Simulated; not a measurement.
`CB(O)[SiH2]O` + `N[SiH](O)F` → `O[SiH2]N[SiH](O)F` + `CBO`  (cleavage of the Si–B bond)

Gas-phase electronic energies from the program, PBE0-D4/def2-TZVP geometries. CCSD(T)/CBS is the MP2 limit (def2-TZVPP, def2-QZVPP) plus CCSD(T) − MP2 in def2-TZVPP, frozen cores. This one scheme is used for every species. DFT in def2-TZVPP. B3LYP here is the variant with VWN-RPA as its local correlation; programs differ in this. One conformer a species, not always the lowest.

`CB(O)[SiH2]O`:

Z-matrix (Å, degrees):
```
C
B 1 1.562
H 1 1.096 2 110.6
H 1 1.096 2 110.4 3 116.4
H 1 1.092 2 112.8 3 -122.0
O 2 1.356 1 119.3 3 122.7
Si 2 2.035 1 126.9 3 -57.4
H 6 0.966 2 112.2 1 179.9
O 7 1.670 2 100.2 1 -179.9
H 7 1.495 2 115.0 1 61.8
H 7 1.495 2 115.0 1 -61.5
H 9 0.957 7 119.4 2 -180.0
```

`N[SiH](O)F`:

```xyz
8

N     0.037   -1.166   -0.218
Si    0.132    0.531   -0.226
O    -0.785    1.165    0.961
F     1.685    0.841   -0.032
H     0.796   -1.722   -0.574
H    -0.845   -1.644   -0.292
H    -0.297    1.244   -1.443
H    -0.724    0.751    1.825
```

`O[SiH2]N[SiH](O)F`:

```xyz
12

O    -2.355    0.704   -0.735
Si   -0.922    1.403   -0.340
N     0.408    0.302   -0.373
Si    0.707   -1.043    0.620
O     2.322   -1.144    0.833
F     0.234   -2.420   -0.042
H    -2.405    0.220   -1.562
H    -0.553    2.488   -1.286
H    -1.157    1.917    1.026
H     1.100    0.480   -1.089
H    -0.067   -0.913    1.869
H     2.688   -1.995    1.079
```

`CBO`:

Z-matrix (Å, degrees):
```
C
B 1 1.559
H 1 1.096 2 110.2
H 1 1.092 2 113.4 3 122.1
H 1 1.096 2 110.2 3 -115.8
O 2 1.357 1 119.4 3 -122.1
H 2 1.207 1 121.8 3 57.8
H 6 0.960 2 113.1 1 180.0
```

```
             level  ΔE (kJ/mol)
          B3LYP-D4        -92.9
            B2PLYP        -96.6
     HF/def2-TZVPP       -113.0
    MP2/def2-TZVPP       -102.1
CCSD(T)/def2-TZVPP        -95.4
     HF/def2-QZVPP       -114.6
    MP2/def2-QZVPP       -102.4
SCS-MP2/def2-QZVPP       -103.5
```

(1) What does CCSD(T)/CBS give? (An estimate is asked.)

Largest T1 diagnostic among the species: 0.013.

## Answers

(1) The calculation gave: -94.9 kJ/mol. The listed levels differ from it by 2.0, -1.7, -18.1, -7.2, -0.5, -19.7, -7.5, -8.6 kJ/mol.

From PBE to PBE0 (25 % exact exchange), in def2-TZVPP and without D4, ΔE moves by −7.5 kJ/mol. In def2-TZVPP, CCSD(T) changes the Hartree–Fock value by +17.6 kJ/mol (the triples alone add +2.2 kJ/mol) and MP2 changes it by +10.9 kJ/mol.

CCSD(T)/CBS has its own doubt, a few kJ/mol and more with outer-core shells, so smaller differences from it don't rank the levels.

Wall-clock times of runs on species here (8 to 12 atoms): PBE0-D4/def2-TZVPP single point (4 runs), 1.2 to 14 s each on 2 to 4 threads, plus one NVIDIA H100 GPU for one of the runs; CCSD(T)/def2-QZVPP single point, 13 s on one NVIDIA H100 GPU, with 2 threads; MP2/def2-QZVPP single point (3 runs), 9 to 26 s each on 2 to 4 threads, plus one NVIDIA H100 GPU for one of the runs; PBE0-D4/def2-TZVP vibrational analysis (3 runs), 39 s to 2.8 min each on 2 to 4 threads. They ran on AMD EPYC 7R13 or Arm Neoverse V1 (where recorded). Some hosts and some GPUs were shared with other jobs. The program was a development build.
